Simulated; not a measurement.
Species: the calcium ion Ca12+. Configuration: [He] 2s2 2p4.

Method: scalar-relativistic Kohn-Sham, PBE, spin-polarised, spherical densities, finite nucleus; open shells are filled with parallel spins first; Fermi nuclear charge, rms radius 3.4776 fm; computed with a radial shooting solver on a logarithmic mesh with Libxc functionals.

Energy parts (hartree):
part                       energy
total                  -597.41909
kinetic                 602.24281
electron-nucleus      -1297.52932
Hartree                 123.36154
exchange-correlation    -25.49412

Orbitals (lengths in bohr, moments of r in powers of bohr; <r^-3> diverges for s and p1/2; r(90%) holds 90 % of the orbital's charge):
orbital  occ.  eigenvalue (hartree)  r(90%)  <r^-3>     <r^2>
1s up       1             -160.9244   0.137       -  0.007910
1s down     1             -160.6903   0.137       -  0.007886
2s up       1             -28.45355   0.532       -    0.1398
2s down     1             -28.02701   0.535       -    0.1415
2p up       3             -25.95382   0.494   215.5    0.1124
2p down     1             -25.45505   0.499   212.8    0.1144
3s up       0             -10.64796    1.25       -    0.8513
3s down     0             -10.54447    1.26       -    0.8630
3p up       0              -9.89935    1.26   48.65    0.8343
3p down     0              -9.78756    1.27   48.17    0.8489

The highest occupied level is 2p down at -692.67 eV. Summed over all electrons, <r^2> = 0.7487 bohr^2, which gives a Langevin (diamagnetic) susceptibility term of -0.593 x 10^-6 cm^3/mol. For comparison, the ionisation energy in NIST's Atomic Spectra Database is 729 eV (semi-empirical). In exact Kohn-Sham theory the highest level is minus the ionisation energy, but local and semilocal functionals leave it too shallow, through self-interaction and a potential that decays too fast; potentials with the right tail come closer. The electron density at the nucleus is 6201 e/bohr^3 (large components only). The spin density at the nucleus is -1.295 e/bohr^3 (1s -5.951, 2s 4.656). The density falls to 0.001 e/bohr^3 at r = 1.09 bohr.

Time and hardware: the run behind this took 0.09 s of wall time on one thread (processor not recorded).
